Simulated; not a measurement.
Cost against result

Saddle point of C2H9AlClN, closed shell (C₂H₆AlCl ([CH3][Al]([CH3])[Cl]) + NH₃ → CH₅AlClN ([CH3][Al]([NH2])[Cl]) + CH₄; bonds formed: C2–H5; dative contacts that become bonds: Al1–N6; bonds broken: Al1–C2, H5–N6), PBE0-D4/def2-TZVP structure:

```
14
angstrom
Al 0.2863 -0.6113 0.1179
C 0.0937 1.3579 0.9700
C -1.4674 -1.3564 -0.2546
Cl 1.6785 -1.6717 1.3257
H 0.7673 1.0729 -0.2462
N 1.2126 0.3001 -1.2623
H -0.7703 1.9482 0.6583
H 0.8778 2.0278 1.3320
H -0.2151 0.7959 1.8656
H -1.3821 -2.3234 -0.7592
H -2.0343 -1.5239 0.6656
H -2.0667 -0.7017 -0.8944
H 2.2163 0.2149 -1.3480
H 0.8036 0.4707 -2.1706
```

Barriers are electronic and count from the start structure reached by relaxing down the imaginary mode.

Program: an electronic-structure code. Basis: as named in each row. Cores are frozen in the correlated methods. B3LYP uses VWN-RPA correlation. Extrapolation: Hartree–Fock as exp(−7.88 √X), correlation as X^−2.97.

Times are rough, for one single point on 8 threads of a shared host (Intel Xeon 6975P-C).

The estimate by CCSD(T) at an estimated basis limit (MP2 extrapolated from triple and quadruple zeta, plus CCSD(T) − MP2 in triple zeta) is 35.70 kcal/mol.

```
      method       basis  time (s)  barrier (kcal/mol)  method less estimate
          HF      STO-3G   under 1               68.08                 32.39
      PBE-D4      STO-3G   under 1               38.19                  2.49
       SPW92    def2-SVP   under 1               23.95                -11.75
    B3LYP-D4       6-31G   under 1               40.02                  4.32
      PBE-D4    def2-SVP   under 1               28.61                 -7.09
     PBE0-D4    def2-SVP   under 1               32.60                 -3.10
       SPW92  def2-TZVPP   under 1               24.58                -11.12
      PBE-D4  def2-TZVPP   under 1               28.93                 -6.77
     BLYP-D4  def2-TZVPP         1               31.47                 -4.22
    B3LYP-D4  def2-TZVPP         1               33.97                 -1.73
    BHLYP-D4  def2-TZVPP         1               38.17                  2.47
     PBE0-D4  def2-TZVPP         2               32.34                 -3.36
   r2SCAN-D4  def2-TZVPP         2               30.81                 -4.89
CAM-B3LYP-D4  def2-TZVPP         2               34.84                 -0.86
  r2SCAN0-D4  def2-TZVPP         2               33.40                 -2.29
     wB97M-V    def2-SVP         2               34.90                 -0.80
     CCSD(T)    def2-SVP         2               38.54                  2.84
  RPA on PBE  def2-TZVPP         2               36.00                  0.31
      B2PLYP  def2-TZVPP         3               34.95                 -0.75
    PBE-QIDH  def2-TZVPP         3               34.82                 -0.88
      B97M-V  def2-TZVPP         3               34.62                 -1.08
     wB97X-V  def2-TZVPP         3               35.40                 -0.30
     wB97M-V  def2-TZVPP         3               35.12                 -0.58
         MP2  def2-QZVPP        16               34.22                 -1.47
     CCSD(T)  def2-TZVPP        38               36.24                  0.54
```

All methods are single points on the PBE0-D4 structures.

No T1 diagnostic of these runs exceeds 0.010.

The step is the kind of exchange with an N–H group that builds nitride films in atomic layer and chemical vapour deposition.

Labels in which every atom is bracketed show which atoms are joined, not bond orders.
